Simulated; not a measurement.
Species: neutral rhenium. Configuration: [Xe] 4f14 5d5 6s2.

Method: scalar-relativistic Kohn-Sham, B86b exchange with PBE correlation, spin-polarised, spherical densities, finite nucleus; open shells are filled with parallel spins first (spin-orbit coupling, left out, can overturn this in heavy ions); Fermi nuclear charge, rms radius 5.3698 fm; computed with a radial shooting solver on a logarithmic mesh with Libxc functionals.

Energy parts (eV):
total: -454180.44
kinetic: 501713.33
electron-nucleus: -1124107.78
Hartree: 177241.61
exchange-correlation: -9027.60

Orbitals (lengths in bohr, moments of r in powers of bohr):
| orbital | occ. | eigenvalue (eV) | <r^4> |
|---|---|---|---|
| 1s up | 1 | -71641.99 | 5.458e-07 |
| 1s down | 1 | -71642.00 | 5.458e-07 |
| 2s up | 1 | -12421.74 | 0.00008167 |
| 2s down | 1 | -12421.50 | 0.00008167 |
| 2p up | 3 | -10842.74 | 0.00006452 |
| 2p down | 3 | -10842.56 | 0.00006452 |
| 3s up | 1 | -2875.554 | 0.002991 |
| 3s down | 1 | -2875.488 | 0.002991 |
| 3p up | 3 | -2409.729 | 0.003230 |
| 3p down | 3 | -2409.653 | 0.003230 |
| 3d up | 5 | -1880.950 | 0.002493 |
| 3d down | 5 | -1880.797 | 0.002493 |
| 4s up | 1 | -599.8112 | 0.06958 |
| 4s down | 1 | -599.6011 | 0.06957 |
| 4p up | 3 | -446.9611 | 0.09281 |
| 4p down | 3 | -446.7676 | 0.09273 |
| 4d up | 5 | -254.9855 | 0.1351 |
| 4d down | 5 | -254.7571 | 0.1345 |
| 4f up | 7 | -42.0377 | 0.4146 |
| 4f down | 7 | -41.5843 | 0.3916 |
| 5s up | 1 | -85.7006 | 2.169 |
| 5s down | 1 | -83.6669 | 2.102 |
| 5p up | 3 | -47.8116 | 4.289 |
| 5p down | 3 | -45.1513 | 4.175 |
| 5d up | 5 | -6.4091 | 38.13 |
| 5d down | 0 | -3.4553 | 66.08 |
| 6s up | 1 | -6.5700 | 168.1 |
| 6s down | 1 | -4.8377 | 251.3 |

The highest occupied level is 6s down at -4.838 eV. The electron density at the nucleus is 1.65e+06 e/bohr^3 (large components only). The density falls to 0.001 e/bohr^3 at r = 4.69 bohr. For comparison, the ionisation energy in NIST's Atomic Spectra Database is 7.834 eV (measured). In exact Kohn-Sham theory the highest level is minus the ionisation energy, but local and semilocal functionals leave it too shallow, through self-interaction and a potential that decays too fast; potentials with the right tail come closer.

Cost: the run behind this needed 0.33 s on one thread (processor not recorded).
